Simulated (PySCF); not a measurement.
PySCF input (PW6B95/def2-TZVPD):

```python
from pyscf import gto, scf, dft

mol = gto.M(
    atom='''
    Te   -0.00000000   -0.00000000   -0.57649326
    Cl    0.00000000    0.00000000    1.76339116
    ''',
    basis='def2-tzvpd',
    ecp='def2-tzvp',
    charge=0,
    spin=1,
    symmetry='C2v',
    verbose=4,
)

mf = dft.UKS(mol, xc='pw6b95').density_fit(auxbasis='def2-universal-jkfit')
mf.grids.level = 3
mf.conv_tol = 1e-9
mf.max_cycle = 100
mf.max_memory = 1500
mf.kernel()
if not mf.converged:
    mf = mf.newton()
    mf.kernel(mf.make_rdm1())
mf.analyze()
```

Output:

```
ECP def2-tzvp not found for  Cl
PySCF version 2.14.0

[INPUT] verbose = 4
[INPUT] num. atoms = 2
[INPUT] num. electrons = 41
[INPUT] charge = 0
[INPUT] spin (= nelec alpha-beta = 2S) = 1
[INPUT] symmetry C2v subgroup None
[INPUT] Mole.unit = angstrom
[INPUT] Symbol           X                Y                Z      unit          X                Y                Z       unit  Magmom
[INPUT]  1 Te     0.000000000000   0.000000000000  -0.576493260000 AA    0.000000000000   0.000000000000  -1.089414374058 Bohr   0.0
[INPUT]  2 Cl     0.000000000000   0.000000000000   1.763391160000 AA    0.000000000000   0.000000000000   3.332326342879 Bohr   0.0

nuclear repulsion = 92.2713533240928
point group symmetry = Coov, use subgroup C2v
symmetry origin: [0.00000000e+00 0.00000000e+00 5.47746706e-09]
symmetry axis x: [1. 0. 0.]
symmetry axis y: [0. 1. 0.]
symmetry axis z: [0. 0. 1.]
num. orbitals of irrep A1 = 45
num. orbitals of irrep A2 = 10
num. orbitals of irrep B1 = 25
num. orbitals of irrep B2 = 25
number of shells = 35
number of NR pGTOs = 173
number of NR cGTOs = 105
basis = def2-tzvpd
ecp = def2-tzvp

******** <class 'pyscf.df.df_jk.DFSymAdaptedUKS'> ********
method = DFSymAdaptedUKS
initial guess = minao
damping factor = 0
level_shift factor = 0
DIIS = <class 'pyscf.scf.diis.CDIIS'>
diis_start_cycle = 1
diis_space = 8
diis_damp = 0
SCF conv_tol = 1e-09
SCF conv_tol_grad = None
SCF max_cycles = 100
direct_scf = False
number electrons alpha = 21  beta = 20
XC library pyscf.dft.libxc version 7.1.2
    S. Lehtola, C. Steigemann, M. J. T. Oliveira, and M. A. L. Marques,  SoftwareX 7, 1–5 (2018)
XC functionals = pw6b95
    Y. Zhao and D. G. Truhlar,  J. Phys. Chem. A 109, 5656 (2005)
radial grids:
    Treutler-Ahlrichs [JCP 102, 346 (1995); DOI:10.1063/1.469408] (M4) radial grids

becke partition: Becke, JCP 88, 2547 (1988); DOI:10.1063/1.454033
pruning grids: <function nwchem_prune>
grids dens level: 3
symmetrized grids: C2v
atomic radii adjust function: <function treutler_atomic_radii_adjust>
small_rho_cutoff = 0
Freeze 0 electrons in irreps []
    41 free electrons in irreps A1 A2 B1 B2
Set gradient conv threshold to 3.16228e-05
[...]
beta  HOMO (B1) = -0.239750771601477  LUMO (B2) = -0.163571614985714
  HOMO = -0.239750771601  LUMO = -0.163571614986  gap/eV = 2.07294
Extra cycle  E= -728.757212831208  delta_E= 4.32e-12  |g|= 7.43e-06  |ddm|= 1.5e-05
converged SCF energy = -728.757212831208  <S^2> = 0.75270038  2S+1 = 2.0026986
**** SCF Summaries ****
Total Energy =                        -728.757212831207653
Nuclear Repulsion Energy =              92.271353324092829
One-electron Energy =                -1286.618338345265101
Two-electron Energy =                  465.589772189964606
Two-electron Coulomb Energy =          515.153942973036351
DFT Exchange-Correlation Energy =      -49.564170783071738
HOMO-LUMO gap [eV] =                     2.072940437349558
Wave-function symmetry = B2
alpha occupancy for each irrep:     A1   A2   B1   B2
                                    10    1    5    5
beta  occupancy for each irrep:     A1   A2   B1   B2
                                    10    1    5    4
**** MO energy ****
alpha MO #1 (A1 #1), energy= -101.942693557316 occ= 1
alpha MO #2 (A1 #2), energy= -9.581581797957 occ= 1
alpha MO #3 (A1 #3), energy= -7.31369568764229 occ= 1
alpha MO #4 (B2 #1), energy= -7.30915066863287 occ= 1
alpha MO #5 (B1 #1), energy= -7.30616725940278 occ= 1
alpha MO #6 (A1 #4), energy= -6.37758444719634 occ= 1
alpha MO #7 (A1 #5), energy= -4.50469134088836 occ= 1
alpha MO #8 (B2 #2), energy= -4.50292621952688 occ= 1
alpha MO #9 (B1 #2), energy= -4.48628649552336 occ= 1
alpha MO #10 (A1 #6), energy= -1.68276200409726 occ= 1
alpha MO #11 (B2 #3), energy= -1.68207779856379 occ= 1
alpha MO #12 (B1 #3), energy= -1.66818581857938 occ= 1
alpha MO #13 (A2 #1), energy= -1.66581230491447 occ= 1
alpha MO #14 (A1 #7), energy= -1.66209193756938 occ= 1
alpha MO #15 (A1 #8), energy= -0.860146157259848 occ= 1
alpha MO #16 (A1 #9), energy= -0.650036548545884 occ= 1
alpha MO #17 (A1 #10), energy= -0.406594266513878 occ= 1
alpha MO #18 (B2 #4), energy= -0.379083329447745 occ= 1
alpha MO #19 (B1 #4), energy= -0.36787241323044 occ= 1
alpha MO #20 (B2 #5), energy= -0.27968969091603 occ= 1
alpha MO #21 (B1 #5), energy= -0.249637780484856 occ= 1
alpha MO #22 (A1 #11), energy= -0.0974363889917385 occ= 0
alpha MO #23 (A1 #12), energy= 0.00746088830693409 occ= 0
alpha MO #24 (B2 #6), energy= 0.0223091803109599 occ= 0
alpha MO #25 (B1 #6), energy= 0.0260673601522203 occ= 0
alpha MO #26 (A1 #13), energy= 0.0279416175816564 occ= 0
alpha MO #27 (A1 #14), energy= 0.0530588461439778 occ= 0
alpha MO #28 (A2 #2), energy= 0.0723877968286115 occ= 0
alpha MO #29 (B2 #7), energy= 0.0726224848548229 occ= 0
alpha MO #30 (A1 #15), energy= 0.073383128709267 occ= 0
alpha MO #31 (B1 #7), energy= 0.075735639506461 occ= 0
alpha MO #32 (B2 #8), energy= 0.105601048943674 occ= 0
alpha MO #33 (B1 #8), energy= 0.113318854452376 occ= 0
alpha MO #34 (A1 #16), energy= 0.144744093918682 occ= 0
alpha MO #35 (A1 #17), energy= 0.169900226352086 occ= 0
alpha MO #36 (A2 #3), energy= 0.206693058521111 occ= 0
alpha MO #37 (A1 #18), energy= 0.206939145743777 occ= 0
alpha MO #38 (B2 #9), energy= 0.211920883907566 occ= 0
alpha MO #39 (A1 #19), energy= 0.221221945666268 occ= 0
alpha MO #40 (B1 #9), energy= 0.223944567110371 occ= 0
alpha MO #41 (B2 #10), energy= 0.240569055333303 occ= 0
alpha MO #42 (B1 #10), energy= 0.24741799470411 occ= 0
alpha MO #43 (A1 #20), energy= 0.313047876426199 occ= 0
alpha MO #44 (A2 #4), energy= 0.31714700843774 occ= 0
alpha MO #45 (A1 #21), energy= 0.332615454184935 occ= 0
alpha MO #46 (B2 #11), energy= 0.364521456223623 occ= 0
alpha MO #47 (B1 #11), energy= 0.376529642695541 occ= 0
alpha MO #48 (A1 #22), energy= 0.381212482878786 occ= 0
alpha MO #49 (A1 #23), energy= 0.501894132642235 occ= 0
alpha MO #50 (B2 #12), energy= 0.513299767695144 occ= 0
alpha MO #51 (B1 #12), energy= 0.5217802429058 occ= 0
alpha MO #52 (A1 #24), energy= 0.577385125458463 occ= 0
alpha MO #53 (A2 #5), energy= 0.601902500003342 occ= 0
alpha MO #54 (A1 #25), energy= 0.602165468191696 occ= 0
alpha MO #55 (B2 #13), energy= 0.614237813415072 occ= 0
alpha MO #56 (B1 #13), energy= 0.621402208567464 occ= 0
alpha MO #57 (A1 #26), energy= 0.762677054394096 occ= 0
alpha MO #58 (B2 #14), energy= 0.787146931259966 occ= 0
alpha MO #59 (B1 #14), energy= 0.787209670394531 occ= 0
alpha MO #60 (A2 #6), energy= 0.791148263207724 occ= 0
alpha MO #61 (A1 #27), energy= 0.791583372834301 occ= 0
alpha MO #62 (B2 #15), energy= 0.870902440449911 occ= 0
alpha MO #63 (B1 #15), energy= 0.890451571957295 occ= 0
alpha MO #64 (A1 #28), energy= 0.920521315758999 occ= 0
alpha MO #65 (B2 #16), energy= 1.01748005840971 occ= 0
alpha MO #66 (A1 #29), energy= 1.018635014109 occ= 0
alpha MO #67 (B1 #16), energy= 1.04224010965016 occ= 0
alpha MO #68 (A1 #30), energy= 1.37672416306654 occ= 0
alpha MO #69 (A2 #7), energy= 1.41060043457436 occ= 0
alpha MO #70 (A1 #31), energy= 1.4127244577448 occ= 0
alpha MO #71 (B2 #17), energy= 1.44321791802269 occ= 0
alpha MO #72 (A1 #32), energy= 1.45307026372692 occ= 0
alpha MO #73 (B1 #17), energy= 1.46308314967225 occ= 0
alpha MO #74 (A1 #33), energy= 1.90904035428239 occ= 0
alpha MO #75 (A2 #8), energy= 1.90905641435561 occ= 0
alpha MO #76 (B2 #18), energy= 1.96289436466313 occ= 0
alpha MO #77 (B1 #18), energy= 1.96788337500883 occ= 0
alpha MO #78 (A1 #34), energy= 1.97734303433532 occ= 0
alpha MO #79 (A2 #9), energy= 2.06908340388803 occ= 0
alpha MO #80 (A1 #35), energy= 2.06911984158861 occ= 0
alpha MO #81 (B2 #19), energy= 2.07499333470904 occ= 0
alpha MO #82 (B1 #19), energy= 2.0749955215123 occ= 0
alpha MO #83 (B2 #20), energy= 2.15230852843342 occ= 0
alpha MO #84 (B1 #20), energy= 2.15982626637061 occ= 0
alpha MO #85 (B2 #21), energy= 2.30067563562388 occ= 0
alpha MO #86 (B1 #21), energy= 2.30727719484841 occ= 0
alpha MO #87 (A1 #36), energy= 2.41360231305796 occ= 0
alpha MO #88 (A1 #37), energy= 2.52585151730396 occ= 0
alpha MO #89 (B2 #22), energy= 2.82969573819904 occ= 0
alpha MO #90 (B1 #22), energy= 2.8297096622357 occ= 0
alpha MO #91 (A1 #38), energy= 2.83660523938332 occ= 0
alpha MO #92 (A2 #10), energy= 2.83663124014677 occ= 0
alpha MO #93 (B2 #23), energy= 2.94816758381114 occ= 0
alpha MO #94 (B1 #23), energy= 2.96314010726849 occ= 0
alpha MO #95 (A1 #39), energy= 3.24346139594081 occ= 0
alpha MO #96 (A1 #40), energy= 3.9079552794298 occ= 0
alpha MO #97 (B2 #24), energy= 10.7584111112451 occ= 0
alpha MO #98 (B1 #24), energy= 10.7631221104239 occ= 0
alpha MO #99 (A1 #41), energy= 10.9774199324768 occ= 0
alpha MO #100 (A1 #42), energy= 24.9906549240188 occ= 0
alpha MO #101 (B2 #25), energy= 38.7188594796067 occ= 0
alpha MO #102 (B1 #25), energy= 38.7261410317372 occ= 0
[...]
```
